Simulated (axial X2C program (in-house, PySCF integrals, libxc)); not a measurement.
RgH: from the spin-free to the two-component result

Computed with an in-house all-electron X2C program for linear molecules (integrals from PySCF). Spin-free means the one-electron spin-free X2C Hamiltonian; two-component (2c) means X2C with spin–orbit coupling and atomic mean-field two-electron Coulomb and Gaunt terms, so the difference of the two also holds small scalar two-electron terms. Basis: Rg dyall-cv3z [14s16p12d8f4g], H dyall-v3z [6s2p1d] (cores contracted in-house); Gaussian nuclei, density fitting, unrestricted open shells. Masses: Rg 282 u (mass number), H 1.008 u.

Spin-free state: M_S = 0, Λ = 0 (closed shell); fragments Rg + H.

```tsv
level	Re (Å)	ωe (cm⁻¹)	De (eV)	μ (D)
PBE0	1.521	2760.5	3.398	-0.10
HF	1.514	2833.3	2.045	-0.55
MP2	1.507	2853.7	3.622	n/a
CCSD	1.517	2775.1	3.503	n/a
CCSD(T)	1.520	2748.1	3.588	n/a
B97-3	1.519	2760.1	3.328	-0.12
```

Correlated methods: 12 electrons correlated (number of frozen shells: Rg 6 s, 5 p, 3 d, 2 f; H none), 246 virtual spin orbitals or spinors in MP2, 88 natural virtuals in coupled cluster.

Dipoles are positive if H is the positive end.

Two-component determinant lowest at the distance of the search:

Ω = 0 (closed shell); fragments Rg + H.

| level | Re (Å) | ωe (cm⁻¹) | De (eV) | μ (D) |
| --- | --- | --- | --- | --- |
| PBE0 | 1.529 | 2674.0 | 2.751 | -0.01 |
| HF | 1.521 | 2760.1 | 1.514 | -0.32 |
| MP2 | 1.507 | 2833.3 | 2.851 | n/a |
| CCSD | 1.522 | 2708.4 | 2.815 | n/a |
| CCSD(T) | 1.525 | 2685.8 | 2.886 | n/a |
| B97-3 | 1.528 | 2672.9 | 2.686 | -0.03 |

**Question.** From the two tables, how do the constants change at the CCSD(T) level (2c against spin-free)?

**Answer.** At the CCSD(T) level Re goes up by 0.005 Å and ωe decreases by 62.3 cm⁻¹; De changes by -0.702 eV.

One determinant describes the state; a PBE0 search over occupations chose it and may have missed a lower one. The closed shell is kept restricted, so the energy runs too high when the bond is stretched far. Dissociation energies refer to the lowest single-determinant-based atoms at the same level and basis. CCSD and (T) use frozen natural virtuals with an MP2 correction for the truncation; (T) itself is uncorrected, so its De runs slightly low. Without a current term, density functionals place determinants with orbital angular momentum somewhat too high.

Cost: 10 timed runs behind this (inputs of 2 atoms) took 3.8 to 53 s of wall time each (median 7 s), on one thread of Intel Xeon at 2.3 GHz. The hosts were shared with other jobs, which can slow a run.
